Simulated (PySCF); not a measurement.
Isomers of C5H9O2P.

All values: CAM-B3LYP/def2-SVPD (PySCF) at GFN2-xTB geometries, gas phase, one conformer each. Core orbitals are frozen in the response; Δα² is half the sum of the squared differences of the principal polarisabilities.

Question: Rank by HOMO–LUMO gap, highest first.
A. `[CH2:1]=[C:2]([CH3:3])[PH:4][C:5](=[O:6])[O:7][CH3:8]` with C1–C2–P4–C5 -107°, C2–P4–C5–O6 -56°, P4–C5–O7–C8 174°
B. `[CH3:1][C:2]#[C:3][P@@:4](=[O:5])([OH:6])[CH2:7][CH3:8]` with C3–P4–O6–H -111°, C3–P4–C7–C8 66°
C. `[CH3:1][O:2][C:3]1=[CH:4][CH2:5][P@H:6](=[O:7])[CH2:8]1` with C1–O2–C3–C4 0°, C3–C4–C5–P6 -19°, C4–C5–P6–O7 150°, C5–P6–C8–C3 -24°, O2–C3–C8–P6 -162°
D. `[CH3:1][C:2](=[O:3])[P:4]1(=[O:5])[CH2:6][CH2:7][CH2:8]1` with C1–C2–P4–O5 -11°, C2–P4–C6–C7 -88°, P4–C6–C7–C8 -19°, C6–C7–C8–P4 19°, C2–P4–C8–C7 88°
E. `[CH3:1][O:2][C:3]1=[CH:4][CH2:5][CH2:6][P@H:7]1=[O:8]` with C1–O2–C3–C4 -176°, C3–C4–C5–C6 -18°, C4–C5–C6–P7 25°, C5–C6–P7–O8 -148°, O2–C3–P7–C6 -170°

Answer: B (10.26 eV), C (9.33 eV), A (9.04 eV), E (8.84 eV), D (7.98 eV).

Question: Rank by mean static polarisability, lowest first.
A. `[CH3:1][O:2][C:3]1=[CH:4][CH2:5][P@H:6](=[O:7])[CH2:8]1` with C1–O2–C3–C4 0°, C3–C4–C5–P6 -19°, C4–C5–P6–O7 150°, C5–P6–C8–C3 -24°, O2–C3–C8–P6 -162°
B. `[CH3:1][C:2]#[C:3][P@@:4](=[O:5])([OH:6])[CH2:7][CH3:8]` with C3–P4–O6–H -111°, C3–P4–C7–C8 66°
C. `[CH2:1]=[C:2]([CH3:3])[PH:4][C:5](=[O:6])[O:7][CH3:8]` with C1–C2–P4–C5 -107°, C2–P4–C5–O6 -56°, P4–C5–O7–C8 174°

Answer: A (12.68 Å³), B (13.12 Å³), C (13.90 Å³).

All values together:

| SMILES | μ (D) | HOMO (eV) | LUMO (eV) | α (Å³) | Δα (Å³) |
| --- | --- | --- | --- | --- | --- |
| C=C(C)PC(=O)OC | 1.78 | -8.24 | 0.80 | 13.90 | 4.06 |
| CC#C[P@@](=O)(O)CC | 3.73 | -9.33 | 0.94 | 13.12 | 5.49 |
| CC(=O)P1(=O)CCC1 | 1.74 | -8.50 | -0.52 | 12.48 | 3.26 |
| COC1=CC[P@H](=O)C1 | 5.32 | -8.26 | 1.07 | 12.68 | 4.54 |
| COC1=CCC[P@H]1=O | 3.29 | -8.15 | 0.69 | 12.70 | 4.97 |

Conformers: `[CH2:1]=[C:2]([CH3:3])[PH:4][C:5](=[O:6])[O:7][CH3:8]` with C1–C2–P4–C5 -107°, C2–P4–C5–O6 -56°, P4–C5–O7–C8 174°; `[CH3:1][C:2]#[C:3][P@@:4](=[O:5])([OH:6])[CH2:7][CH3:8]` with C3–P4–O6–H -111°, C3–P4–C7–C8 66°; `[CH3:1][C:2](=[O:3])[P:4]1(=[O:5])[CH2:6][CH2:7][CH2:8]1` with C1–C2–P4–O5 -11°, C2–P4–C6–C7 -88°, P4–C6–C7–C8 -19°, C6–C7–C8–P4 19°, C2–P4–C8–C7 88°; `[CH3:1][O:2][C:3]1=[CH:4][CH2:5][P@H:6](=[O:7])[CH2:8]1` with C1–O2–C3–C4 0°, C3–C4–C5–P6 -19°, C4–C5–P6–O7 150°, C5–P6–C8–C3 -24°, O2–C3–C8–P6 -162°; `[CH3:1][O:2][C:3]1=[CH:4][CH2:5][CH2:6][P@H:7]1=[O:8]` with C1–O2–C3–C4 -176°, C3–C4–C5–C6 -18°, C4–C5–C6–P7 25°, C5–C6–P7–O8 -148°, O2–C3–P7–C6 -170°.

Timing: 5 timed runs behind this (TDDFT CAM-B3LYP/def2-SVPD; inputs of 17 atoms) needed 62 to 71 s of wall time each (median 67 s), on one thread of Arm Neoverse V1 or Intel Xeon Platinum 8488C. The hosts were shared, so the times are rough.
